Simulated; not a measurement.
`CC(C)[SiH]` + `O[SiH3]` → `[SiH]O[SiH3]` + `CCC` at 298.15 K and 1 bar (ligand exchange at the Si–C bond).

Calculated with an electronic-structure code (gas phase, PBE0-D4/def2-TZVP geometries, no zero-point term in ΔE). CCSD(T)/CBS adds triple-zeta CCSD(T) − MP2 to the extrapolated MP2 energy (def2 sets, frozen cores).

```tsv
species	CCSD(T)/CBS energy (Eh)	H − E (kJ/mol)	S (J/(mol·K))
`CC(C)[SiH]`	-407.98328	280.1	308.3
`O[SiH3]`	-366.69042	113.5	257.8
`[SiH]O[SiH3]`	-655.75389	112.0	306.5
`CCC`	-118.98051	285.9	268.4
```

H − E and S are ideal-gas, rigid-rotor, harmonic terms from PBE0-D4/def2-TZVP, for one conformer and one mirror image of each species. 1 Eh = 2625.50 kJ/mol, R = 8.31446 J/(mol·K).

Question: By hand: ΔE, ΔH, ΔS and ΔG.

Answer: ΔE = (-655.75389) + (-118.98051) − (-407.98328) − (-366.69042) = -0.06070 Eh = -159.4 kJ/mol. Δ(H − E) = 112.0 + 285.9 − 280.1 − 113.5 = 4.3, so ΔH = -155.1 kJ/mol. ΔS = 306.5 + 268.4 − 308.3 − 257.8 = 8.8 J/(mol·K). ΔG = -155.1 − 298.15 × (8.8)/1000 = -157.7 kJ/mol.

Question: By hand: the equilibrium constant, and the temperature at which ΔG would vanish if ΔH and ΔS stayed fixed.

Answer: log₁₀ K = −ΔG/(RT ln 10) = 27.6. ΔH and −TΔS have one sign here, so there is no such temperature.

The number of gas molecules stays the same, so ΔS is small and ΔH decides. A doubt of 5 kJ/mol in ΔE shifts log₁₀ K by 0.9 here. Other conformers and mirror images would add mixing entropy, several J/(mol·K) or more a flexible species. These are equilibria of isolated gas molecules and say nothing of rates. Largest T1 diagnostic: 0.014 (customary marks: 0.02 for closed shells, 0.045 for open ones).

ΔS is within the doubt of such terms, so its sign, and with it that verdict, could turn.

Wall times of runs on species here (6 to 12 atoms): PBE0-D4/def2-TZVP relaxation (4 runs), 6 to 36 s each; PBE0-D4/def2-TZVP vibrational analysis (4 runs), 22 s to 3.9 min each. They ran on 2 threads (processor not recorded). The program was a development build.
